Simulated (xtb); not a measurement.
xtb input:

```bash
xtb mol.xyz --gfnff --opt tight --chrg 0 --uhf 0
```
mol.xyz:
```
4

Se    -0.00000000    -0.00000000    -0.00000000
O      1.60032656    -0.03134173    -0.04661645
O     -0.77295480     1.40217965     0.02517160
O     -0.82737176    -1.37083792     0.02144485
```

Task: What final total energy does it print?

Result: -0.38587 Eh (GFN-FF).
